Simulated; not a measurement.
A nucleus of charge 105.9 with 103 electrons, configuration [Rn] 5f14 6d2 7s1.

All-electron calculation, scalar-relativistic Kohn-Sham, SCAN, spin-polarised, spherical densities, finite nucleus; open shells are filled with parallel spins first (spin-orbit coupling, left out, can overturn this in heavy ions); meta-GGA in the generalised Kohn-Sham scheme; Fermi nuclear charge, rms radius 5.96 fm (estimated from 0.836 A^(1/3) + 0.57 fm). Program: a radial shooting solver on a logarithmic mesh with Libxc functionals.

Energy parts (eV):
total: -1098178.57
kinetic: 1390478.41
electron-nucleus: -2867421.31
Hartree: 395457.96
exchange-correlation: -16693.62

Orbitals (lengths in bohr, moments of r in powers of bohr):
orbital  occ.  eigenvalue (eV)   <1/r>      <r^2>
1s up       1        -165481.9   162.9  0.0001707
1s down     1        -165481.9   162.9  0.0001707
2s up       1        -32853.64   38.51   0.002499
2s down     1        -32853.59   38.51   0.002499
2p up       3        -25622.30   29.06   0.002460
2p down     3        -25622.25   29.06   0.002460
3s up       1        -8697.821   13.92    0.01612
3s down     1        -8697.806   13.92    0.01612
3p up       3        -6745.416   11.34    0.01857
3p down     3        -6745.397   11.34    0.01857
3d up       5        -5410.478   10.30    0.01574
3d down     5        -5410.438   10.30    0.01574
4s up       1        -2428.631   6.091    0.07244
4s down     1        -2428.567   6.091    0.07245
4p up       3        -1793.930   5.114    0.08878
4p down     3        -1793.880   5.114    0.08878
4d up       5        -1282.840   4.592    0.09590
4d down     5        -1282.773   4.592    0.09590
4f up       7        -787.5921   4.242    0.08855
4f down     7        -787.5198   4.242    0.08855
5s up       1        -610.7705   2.845     0.2880
5s down     1        -610.6480   2.844     0.2881
5p up       3        -404.4159   2.383     0.3770
5p down     3        -404.3508   2.382     0.3771
5d up       5        -223.5303   2.022     0.4959
5d down     5        -223.4509   2.023     0.4955
5f up       7         -58.2494   1.518     0.8850
5f down     7         -57.9057   1.525     0.8710
6s up       1        -118.2107   1.231      1.324
6s down     1        -117.5362   1.236      1.314
6p up       3         -69.0072  0.9415      2.109
6p down     3         -67.7126  0.9524      2.056
6d up       2         -30.5811  0.6409      4.357
7s up       1         -31.1425  0.5072      6.984

The highest occupied level is 6d up at -30.581 eV. Summed over all electrons, <r^2> = 54.12 bohr^2, which gives a Langevin (diamagnetic) susceptibility term of -42.9 x 10^-6 cm^3/mol. The electron density at the nucleus is 2.321e+07 e/bohr^3 (large components only). Spin moment in Bohr magnetons: 3.

Empty levels of this run are not shown, since the potential may be unsettled where no density lies.

Timing: the run behind this needed 0.48 s of wall time on one thread (processor not recorded).
